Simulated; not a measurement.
Reactions of `[AlH2][N]=C[SeH]`.

Computed with an electronic-structure code on PBE0-D4/def2-TZVP structures; ΔE is electronic, products minus reactants. CCSD(T)/CBS is the MP2 limit (def2-TZVPP, def2-QZVPP) plus CCSD(T) − MP2 in def2-TZVPP, frozen cores. This one scheme is used for every species. Double bonds are as drawn, so ΔE can hold a change between cis and trans. For Ge, Se outer-core shells are correlated without core-valence functions, which leaves a few kJ/mol of doubt a bond. Scalar relativity is left out up to krypton. Each species was taken in one conformer, which may not be the lowest.

```tsv
reaction	HF/CBS(def2) (kJ/mol)	CCSD(T)/CBS(def2) (kJ/mol)
`[AlH2]/[N]=C\[SeH]` + `SC[SiH2]S` → `S[SiH2]C[SeH]` + `[AlH2]/[N]=C\S`	-10	-4
`[AlH2]/[N]=C\[SeH]` + `C=CN=C` → `C=C/N=C\[SeH]` + `C=[N][AlH2]`	30	18
`[AlH2]/[N]=C\[SeH]` + `C[BH][GeH3]` → `C[B]([GeH3])[SeH]` + `C=[N][AlH2]`	-96	-109
`[AlH2]/[N]=C\[SeH]` + HCl → `[AlH2][Cl]` + `N=C[SeH]`	-82	-71
`[AlH2]/[N]=C\[SeH]` + `[SiH3]S` → `S[SiH2][SeH]` + `C=[N][AlH2]`	-76	-73
`[AlH2]/[N]=C\[SeH]` + `CCO` → `CC[O][AlH2]` + `N=C[SeH]`	-47	-41
`[AlH2]/[N]=C\[SeH]` + H₂S → `[AlH2]/[N]=C\S` + H₂Se	-3	0
`[AlH2]/[N]=C\[SeH]` + `B1CO1` → `[SeH]C1BO1` + `C=[N][AlH2]`	30	30
`[AlH2]/[N]=C\[SeH]` + `[CH3][GeH]([CH3])[Cl]` → `[CH3][Ge]([CH3])([Cl])[SeH]` + `C=[N][AlH2]`	-82	-77
`[AlH2]/[N]=C\[SeH]` + `C[Si](O)(F)Cl` → `C[Si](F)(Cl)[O][AlH2]` + `N=C[SeH]`	-81	-69
```

Largest T1 diagnostic: 0.016, for `B1CO1`.

Wall-clock times of runs on species here (2 to 12 atoms): PBE0-D4/def2-TZVPP single point (24 runs), 0.2 to 19 s each; PBE0-D4/def2-TZVP vibrational analysis (19 runs), 1.5 s to 3.3 min each. They ran on 2 to 4 threads of various AMD EPYC and Arm Neoverse processors (where recorded). Some hosts were shared with other jobs. The program was a development build.
